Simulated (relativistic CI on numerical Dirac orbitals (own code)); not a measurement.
## Fm³⁺: what numerical and physical settings do to a radial Dirac CI calculation

Reference input:

```
atom Fm  Z=100  charge=3  electrons=97
nucleus A=257  rms_radius_fm=5.8852
hamiltonian dirac-coulomb  breit=on  qed=on  c_scale=1
orbitals kli  potential=per-configuration
slater_scale 1
correlation none
mixing on
grid step=0.0125 r_max=80.9
scf mixing=0.4 start=green max_iterations=150 tolerance=2e-08 node_fill=0.05
configurations
  [Rn] 5f11
  [Rn] 5f10 7s
  [Xe] 4f14 5d10 5f13 6s2 6p4
  [Xe] 4f14 5d10 5f12 6s2 6p5
end
```

Computed lowest total energy -34774.40882 Ha, first excitation 10816.6 cm⁻¹, 53 SCF steps. Runs with settings changed; * marks those that are bad on purpose:

```
                                         Changed        Outcome       Lowest level  ΔE (Ha)  First excitation (cm⁻¹)  SCF steps                                                                                       Message
Slater scale 0.6, grid step 0.03, SCF mixing 0.9      converged  5f11 6p6 4I°_15/2   0.0443                   6205.0         56                                                                                              
                  end of the grid at 121.35 bohr      converged  5f11 6p6 4I°_15/2        0                  10816.6         53                                                                                              
                 Slater scale 0.5, QED terms off      converged  5f11 6p6 4I°_15/2    -36.6                   5077.9         53                                                                                              
                                  Breit term off      converged  5f11 6p6 4I°_15/2    -51.2                  10680.8         53                                                                                              
                             iteration limit 1 *  not converged                                                               1  SCF of 1s2 2s2 2p6 3s2 3p6 3d10 4s2 4p6 4d10 4f14 5s2 5p6 5d10 5f11 6s2 6p6 did not converge
                  configuration list: overfill *        refused                                                               0                 configuration [Xe] 4f14 5d10 5f11 6p7: a shell holds more than 4l+2 electrons
```

With so few configurations and no correlation, terms lie too far apart (by 10 to 50 % near neutrality), their order can be wrong, and levels of other configurations are missing.
